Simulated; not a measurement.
A set of 12 reactions (redistribution), with CCSD(T)/CBS values in kJ/mol:

| reaction | ΔE |
| --- | --- |
| `CC[Si]OC` + `[OH][Al]([OH])[SH]` → `CC[Si]S` + `C[O][Al]([OH])[OH]` | 2.0 |
| `O[SiH2][O][GeH2][OH]` + `O=C1C[SiH]1[SiH3]` → `O=C1C[SiH]1[SiH2]O` + `[OH][GeH2][O][SiH3]` | 34.8 |
| `CN[SiH2]OC` + `[CH3][GeH2][CH2]N` → `CN[SiH2]CN` + `C[O][GeH2][CH3]` | 68.0 |
| `[OH][Al]([F])[TeH]` + `Cl[Si](Cl)(Cl)[SeH]` → `[OH][Al]([F])[SeH]` + `Cl[Si](Cl)(Cl)[TeH]` | 0.7 |
| `CC[Si]OC` + `BBN` → `CO[Si]N` + `BBCC` | -1.2 |
| `[SbH2][TeH]` + `[SiH3]O/C=C\S` → `[SiH3]O/C=C\[TeH]` + `[SH][SbH2]` | 26.3 |
| `CB(N)N` + `B[TeH]` → `CB(N)[TeH]` + `BN` | -32.1 |
| `CN[SiH2]OC` + `BN[CH]1[CH2][AlH]1` → `BN[SiH2]NC` + `CO[CH]1[CH2][AlH]1` | 89.4 |
| `[SiH3][CH]1[NH][AlH]1` + `COB(O)Cl` → `OB(Cl)O[SiH3]` + `C[CH]1[NH][AlH]1` | -141.5 |
| `F[BH][SnH2][SiH3]` + `BC(B)(C)F` → `[BH2][SnH2][BH]F` + `BC(C)(F)[SiH3]` | 51.9 |
| `OC[SiH2][SiH3]` + `F[SiH](Cl)[GeH3]` → `F[SiH](Cl)[SiH2][SiH3]` + `O[CH2][GeH3]` | 14.1 |
| `COB(C)F` + `FB(F)[SiH3]` → `COBF` + `C[SiH2]B(F)F` | 4.9 |

Computed with an electronic-structure code on PBE0-D4/def2-TZVP structures; ΔE is electronic, products minus reactants. CCSD(T)/CBS adds triple-zeta CCSD(T) − MP2 to the extrapolated MP2 energy (def2 sets, frozen cores). This one scheme is used for every species. Double bonds are as drawn, so ΔE can hold a change between cis and trans. DFT in def2-TZVPP. B3LYP here is the variant with VWN-RPA as its local correlation; programs differ in this. Elements past krypton have def2 core potentials. For Ge, Sb, Se, Sn, Te outer-core shells are correlated without core-valence functions, which leaves a few kJ/mol of doubt a bond. Scalar relativity is left out up to krypton. One conformer a species, not always the lowest. Close contacts that the SMILES don't draw, and that count in the energies: H···Al 1.95 Å in `BN[CH]1[CH2][AlH]1`.

Question: Give the mean, mean absolute and largest difference (level minus CCSD(T)/CBS, kJ/mol) for: PBE-D4, r2SCAN-D4, ωB97M-V, PBE, PBE0, B3LYP, HF/def2-TZVPP, MP2/def2-TZVPP, CCSD(T)/def2-TZVPP, HF/def2-QZVPP, MP2/def2-QZVPP, SCS-MP2/def2-QZVPP, MP2/CBS(def2), CCSD/CBS(def2). (Estimate.)

Answer: The calculation gave: 
| level | mean | mean absolute | largest |
| --- | --- | --- | --- |
| PBE-D4 | 2.1 | 4.4 | 14.1 |
| r2SCAN-D4 | 1.2 | 3.4 | 8.2 |
| ωB97M-V | 1.2 | 2.4 | 5.1 |
| PBE | 2.0 | 4.7 | 13.6 |
| PBE0 | 2.2 | 4.4 | 14.7 |
| B3LYP | -0.6 | 3.2 | -12.2 |
| HF/def2-TZVPP | -3.9 | 6.9 | -21.1 |
| MP2/def2-TZVPP | -0.1 | 1.7 | 4.2 |
| CCSD(T)/def2-TZVPP | 0.2 | 1.5 | -3.4 |
| HF/def2-QZVPP | -4.1 | 6.9 | -20.4 |
| MP2/def2-QZVPP | -0.2 | 1.9 | 5.6 |
| SCS-MP2/def2-QZVPP | -1.8 | 1.8 | -4.8 |
| MP2/CBS(def2) | -0.2 | 2.4 | 6.6 |
| CCSD/CBS(def2) | -0.6 | 1.2 | -2.8 |

The largest T1 diagnostic in the set is 0.017, for `O=C1C[SiH]1[SiH3]` (customary mark 0.02).

CCSD(T)/CBS is a level of theory with its own doubt, and the functionals carry their triple-zeta basis error, so these figures describe this set and don't rank the functionals.

Wall-clock times of runs on species here (5 to 15 atoms): PBE-D4/def2-TZVPP single point (46 runs), 0.7 to 5.5 s each on 2 to 4 threads, plus one NVIDIA H100 GPU for one of the runs; r2SCAN-D4/def2-TZVPP single point (46 runs), 1.1 to 10 s each on 2 to 4 threads, plus one NVIDIA H100 GPU for one of the runs; wB97M-V/def2-TZVPP single point (46 runs), 2.2 to 21 s each on 2 to 4 threads, plus one NVIDIA H100 GPU for one of the runs; MP2/def2-QZVPP single point (41 runs), 3.7 to 44 s each on 2 to 4 threads, plus one NVIDIA H100 GPU for 2 of the runs; PBE0-D4/def2-TZVP relaxation (46 runs), 3.3 s to 2.9 min each on 2 to 4 threads, plus one NVIDIA H100 GPU for 3 of the runs; PBE0-D4/def2-TZVP vibrational analysis (29 runs), 9 s to 6.8 min each on 2 to 4 threads. They ran on various AMD EPYC, Arm Neoverse and Intel Xeon processors (where recorded). Some hosts and some GPUs were shared, and the program was a development build.
